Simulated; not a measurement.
The geometry has D5d symmetry (within 0.05 Å) and had no frequency check at the DFT level, so a distortion to lower symmetry isn't ruled out.

Species: closo-1,12-C2B10H12 (charge 0, multiplicity 1).

These are PBE0-D3(BJ)/def2-SVP values and carry that method's errors. No frequencies were computed at this level.

Input:
```yaml
crystal:
  periodic: [false, false, false]
  atoms:
    - { symbol: C, position_ang: [-0.732971, 1.178964, 0.663778] }
    - { symbol: B, position_ang: [0.533947, 1.54423, -0.417481] }
    - { symbol: B, position_ang: [-0.534168, -1.544185, 0.41735] }
    - { symbol: B, position_ang: [1.019153, -0.903492, 0.994523] }
    - { symbol: B, position_ang: [-1.018976, 0.903465, -0.994769] }
    - { symbol: B, position_ang: [0.85606, 0.84368, 1.182976] }
    - { symbol: B, position_ang: [-0.497826, -0.23009, 1.594795] }
    - { symbol: C, position_ang: [0.733155, -1.178893, -0.663668] }
    - { symbol: B, position_ang: [-0.856358, -0.843564, -1.182857] }
    - { symbol: B, position_ang: [0.497813, 0.229977, -1.594771] }
    - { symbol: B, position_ang: [1.656747, 0.193114, -0.24887] }
    - { symbol: B, position_ang: [-1.656723, -0.19309, 0.24902] }
    - { symbol: H, position_ang: [-1.24888, 2.008527, 1.130623] }
    - { symbol: H, position_ang: [0.810102, 2.667859, -0.624305] }
    - { symbol: H, position_ang: [-0.810082, -2.66786, 0.624248] }
    - { symbol: H, position_ang: [1.756076, -1.609245, 1.577987] }
    - { symbol: H, position_ang: [-1.7561, 1.609131, -1.578082] }
    - { symbol: H, position_ang: [1.342414, 1.510252, 2.020086] }
    - { symbol: H, position_ang: [-0.894806, -0.263981, 2.700617] }
    - { symbol: H, position_ang: [1.248801, -2.008512, -1.130694] }
    - { symbol: H, position_ang: [-1.342435, -1.510219, -2.020004] }
    - { symbol: H, position_ang: [0.894867, 0.263796, -2.700546] }
    - { symbol: H, position_ang: [2.809798, 0.20287, -0.47681] }
    - { symbol: H, position_ang: [-2.809807, -0.202733, 0.476856] }
basis:
  gaussian: { orbitals: def2-svp }
hamiltonian:
  xc: pbe0
  dispersion: d3bj
relax:
  max_steps: 150
```

Output:

```
Functional definition: PBE0
2607 factors; integrals over basis functions are off by at most 3.3e-4 eV
mean field evaluation 1: about -9011.8120 eV, gradient 5.3e1 eV
mean field evaluation 2: about -9004.5674 eV, gradient 7.9e1 eV
mean field evaluation 4: about -9019.9939 eV, gradient 3.0e0 eV
mean field evaluation 8: about -9020.2257 eV, gradient 7.4e-2 eV
mean field evaluation 16: about -9020.2257 eV, gradient 1.8e-5 eV
mean field -9020.22574798 eV, -331.4871821095 hartree, gradient 1.8e-5 eV, S^2 0.000000; 0 other end points of the search recorded, 0 dependent functions left out
reference -9020.22578588 eV, -331.4871835026 hartree; 37, 37 occupied and 191, 191 virtual orbitals, 2607 factors
relax step   1: F+E_penalty+E_count = -9021.11419033 eV  Δ(F+E_penalty+E_count) = +0.000e0 eV  max|allowed force component| = 6.989e-1 eV/Å  Δτ_max = 0.0000 Å  (27 SCF iters, accepted)
these checks for a lower state are left out or cut short: starts, cluster_reference, orbital_swaps, neighbouring_geometries, increment
2607 factors; integrals over basis functions are off by at most 3.3e-4 eV
mean field -9020.29979301 eV, -331.4899032143 hartree, gradient 1.0e-5 eV, S^2 0.000000; 0 other end points of the search recorded, 0 dependent functions left out
reference -9020.29983124 eV, -331.4899046193 hartree; 37, 37 occupied and 191, 191 virtual orbitals, 2607 factors
relax step   2: F+E_penalty+E_count = -9021.18625613 eV  Δ(F+E_penalty+E_count) = -7.207e-2 eV  max|allowed force component| = 1.609e-1 eV/Å  Δτ_max = 0.0245 Å  (31 SCF iters, accepted)
these checks for a lower state are left out or cut short: starts, cluster_reference, orbital_swaps, neighbouring_geometries, increment
2607 factors; integrals over basis functions are off by at most 3.3e-4 eV
mean field -9020.30561304 eV, -331.4901170964 hartree, gradient 1.0e-5 eV, S^2 0.000000; 0 other end points of the search recorded, 0 dependent functions left out
reference -9020.30565138 eV, -331.4901185056 hartree; 37, 37 occupied and 191, 191 virtual orbitals, 2607 factors
relax step   3: F+E_penalty+E_count = -9021.19156172 eV  Δ(F+E_penalty+E_count) = -5.306e-3 eV  max|allowed force component| = 3.981e-2 eV/Å  Δτ_max = 0.0051 Å  (31 SCF iters, accepted)
these checks for a lower state are left out or cut short: starts, cluster_reference, orbital_swaps, neighbouring_geometries, increment
2607 factors; integrals over basis functions are off by at most 3.2e-4 eV
mean field evaluation 32: about -9020.3056 eV, gradient 1.7e-1 eV
mean field -9020.30565771 eV, -331.4901187381 hartree, gradient 2.1e-5 eV, S^2 0.000000; 0 other end points of the search recorded, 0 dependent functions left out
reference -9020.30569605 eV, -331.4901201472 hartree; 37, 37 occupied and 191, 191 virtual orbitals, 2607 factors
relax step   4: F+E_penalty+E_count = -9021.19181893 eV  Δ(F+E_penalty+E_count) = -2.572e-4 eV  max|allowed force component| = 1.648e-2 eV/Å  Δτ_max = 0.0014 Å  (23 SCF iters, accepted)
these checks for a lower state are left out or cut short: starts, cluster_reference, orbital_swaps, neighbouring_geometries, increment
2607 factors; integrals over basis functions are off by at most 3.2e-4 eV
mean field -9020.30573848 eV, -331.4901217065 hartree, gradient 1.5e-5 eV, S^2 0.000000; 0 other end points of the search recorded, 0 dependent functions left out
reference -9020.30577683 eV, -331.4901231157 hartree; 37, 37 occupied and 191, 191 virtual orbitals, 2607 factors
relax step   5: F+E_penalty+E_count = -9021.19189599 eV  Δ(F+E_penalty+E_count) = -7.706e-5 eV  max|allowed force component| = 6.769e-3 eV/Å  Δτ_max = 0.0016 Å  (23 SCF iters, accepted)
2607 factors; integrals over basis functions are off by at most 3.2e-4 eV
mean field -9020.30573848 eV, -331.4901217065 hartree, gradient 1.5e-5 eV, S^2 0.000000; 1 other end points of the search recorded, 0 dependent functions left out
reference -9020.30577683 eV, -331.4901231157 hartree; 37, 37 occupied and 191, 191 virtual orbitals, 2607 factors
Total energy: -9021.19193433 eV, -331.5226888033 hartree
Atom 0 at    -0.724897     1.165857     0.656287 Å, force    -0.004327     0.006752     0.003850 eV/Å
Atom 1 at     0.533055     1.544960    -0.416577 Å, force     0.000293    -0.000677    -0.000204 eV/Å
Atom 2 at    -0.533078    -1.544960     0.416575 Å, force    -0.000131     0.000662     0.000277 eV/Å
Atom 3 at     1.019488    -0.904423     0.993682 Å, force    -0.000438     0.000501     0.000325 eV/Å
Atom 4 at    -1.019499     0.904424    -0.993690 Å, force     0.000315    -0.000514    -0.000156 eV/Å
Atom 5 at     0.855175     0.844573     1.183259 Å, force     0.000396    -0.000478    -0.000268 eV/Å
Atom 6 at    -0.498412    -0.228827     1.595004 Å, force     0.000265    -0.000496    -0.000023 eV/Å
Atom 7 at     0.724877    -1.165859    -0.656288 Å, force     0.004217    -0.006769    -0.003917 eV/Å
Atom 8 at    -0.855199    -0.844570    -1.183256 Å, force    -0.000250     0.000419     0.000192 eV/Å
Atom 9 at     0.498395     0.228827    -1.595006 Å, force    -0.000208     0.000498     0.000033 eV/Å
Atom 10 at     1.657013     0.191835    -0.249576 Å, force    -0.000063     0.000536     0.000208 eV/Å
Atom 11 at    -1.657030    -0.191840     0.249578 Å, force     0.000030    -0.000410    -0.000252 eV/Å
Atom 12 at    -1.244237     2.001142     1.126446 Å, force     0.002577    -0.004152    -0.002190 eV/Å
Atom 13 at     0.829200     2.682037    -0.640328 Å, force     0.000460     0.000249    -0.000421 eV/Å
Atom 14 at    -0.829201    -2.682039     0.640341 Å, force    -0.000515    -0.000249     0.000381 eV/Å
Atom 15 at     1.766024    -1.611391     1.604899 Å, force     0.000164     0.000019     0.000593 eV/Å
Atom 16 at    -1.766036     1.611406    -1.604886 Å, force    -0.000203    -0.000035    -0.000664 eV/Å
Atom 17 at     1.367536     1.511345     2.033911 Å, force     0.000529    -0.000043     0.000238 eV/Å
Atom 18 at    -0.895037    -0.282881     2.722156 Å, force     0.000003    -0.000444     0.000398 eV/Å
Atom 19 at     1.244177    -2.001154    -1.126473 Å, force    -0.002425     0.004192     0.002283 eV/Å
Atom 20 at    -1.367531    -1.511354    -2.033913 Å, force    -0.000626     0.000034    -0.000275 eV/Å
Atom 21 at     0.895034     0.282893    -2.722153 Å, force    -0.000052     0.000404    -0.000386 eV/Å
Atom 22 at     2.831669     0.221058    -0.473255 Å, force     0.000400     0.000420     0.000096 eV/Å
Atom 23 at    -2.831685    -0.221058     0.473264 Å, force    -0.000408    -0.000421    -0.000118 eV/Å
Dipole moment:    -0.000006    -0.000001    -0.000004 e Å
```

Cost: about 4 core-minutes (a rough figure).
